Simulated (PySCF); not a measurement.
Job file and geometry (Å, from GFN2-xTB) of an NMR shielding run on `InChI=1S/C4H9FGe/c1-4(2)6(3)5/h6H,1H2,2-3H3/t6-/m1/s1`, GIAO PBE0/pcSseg-1 NMR shielding, non-relativistic, gas phase (PySCF); density fitting, a coarse starting grid and PySCF grid level 2 are the driver's defaults:

```
$ OMP_NUM_THREADS=1 python probes_run.py task.json out

{"job": {"kind": "nmr", "xc": "PBE0", "basis": "pcSseg-1"}, "charge": 0, "multiplicity": 1}
C     -1.563121     1.334809    -0.466918
C     -0.983059     0.213339    -0.070598
C     -1.566733    -1.142152    -0.317990
Ge     0.753585     0.250966     0.879476
C      2.357713    -0.278750    -0.150911
F      1.043946     1.948139     1.275938
H     -2.507321     1.339638    -0.991920
H     -1.112324     2.294877    -0.274800
H     -2.547063    -1.069096    -0.784844
H     -1.660393    -1.686930     0.621771
H     -0.910231    -1.719556    -0.969583
H      0.699645    -0.363319     2.271228
H      3.252524    -0.091750     0.436372
H      2.325124    -1.330959    -0.415282
H      2.413295     0.308732    -1.063852
```

**Question.** Write the output of this run.

**Answer.** 
```
coarse grid: 55688 points
cycle   1  E = -2333.7703778496  dE = -3.323e-01  |g| = 1.106e+00  |ddm| = 3.474e+00
cycle   2  E = -2333.6068024752  dE =  1.636e-01  |g| = 1.494e+00  |ddm| = 1.558e+00
cycle   3  E = -2333.9021463733  dE = -2.953e-01  |g| = 2.264e-01  |ddm| = 1.075e+00
cycle   4  E = -2333.9095479137  dE = -7.402e-03  |g| = 7.202e-02  |ddm| = 1.863e-01
cycle   5  E = -2333.9103593182  dE = -8.114e-04  |g| = 1.746e-02  |ddm| = 5.882e-02
cycle   6  E = -2333.9104265476  dE = -6.723e-05  |g| = 5.709e-03  |ddm| = 1.634e-02
cycle   7  E = -2333.9104345830  dE = -8.035e-06  |g| = 9.611e-04  |ddm| = 5.859e-03
final grid: 117824 points
cycle   8  E = -2333.9104644242  dE =  7.346e-08  |g| = 1.206e-03  |ddm| = 2.440e-03
cycle   9  E = -2333.9104640133  dE =  4.109e-07  |g| = 1.802e-03  |ddm| = 2.595e-03
cycle  10  E = -2333.9104647648  dE = -7.516e-07  |g| = 2.099e-04  |ddm| = 1.497e-03
cycle  11  E = -2333.9104647752  dE = -1.037e-08  |g| = 4.525e-05  |ddm| = 1.834e-04
cycle  12  E = -2333.9104647756  dE = -4.161e-10  |g| = 8.223e-06  |ddm| = 3.932e-05
converged SCF energy = -2333.9104647756

GIAO shielding tensors (ppm)
atom      isotropic    diamagn.    paramagn.     s11        s22        s33       span
  0 C       54.013     253.170    -199.157    -60.990     68.429    154.601    215.591
  1 C       34.070     265.857    -231.786    -73.270     21.959    153.522    226.792
  2 C      161.960     246.990     -85.030    148.740    150.019    187.121     38.381
  3 Ge    1271.043    2754.929   -1483.886   1142.015   1268.385   1402.729    260.714
  4 C      184.264     253.303     -69.039    174.308    183.291    195.194     20.885
  5 F      407.889     477.546     -69.657    376.556    416.793    430.318     53.762
  6 H       25.467      30.855      -5.388     22.221     25.056     29.125      6.905
  7 H       25.790      31.829      -6.039     22.774     23.289     31.309      8.535
  8 H       29.626      29.846      -0.220     25.900     27.724     35.254      9.354
  9 H       29.681      29.668       0.013     25.331     28.735     34.977      9.646
 10 H       29.775      30.619      -0.844     25.114     29.312     34.899      9.785
 11 H       25.853      28.792      -2.938     19.628     21.154     36.777     17.149
 12 H       30.769      28.374       2.395     26.013     27.762     38.532     12.519
 13 H       31.331      30.986       0.345     26.329     28.721     38.943     12.614
 14 H       30.984      31.140      -0.156     26.364     28.454     38.134     11.771
```

Relativistic effects, spin–orbit coupling among them, are left out; they matter for Ge and for the light atoms bonded to it.

Size and cost of the density-fitted run: 171 basis functions, 42 s wall time on 1 thread of an Arm Neoverse N1, shared host; peak memory 0.84 GiB.
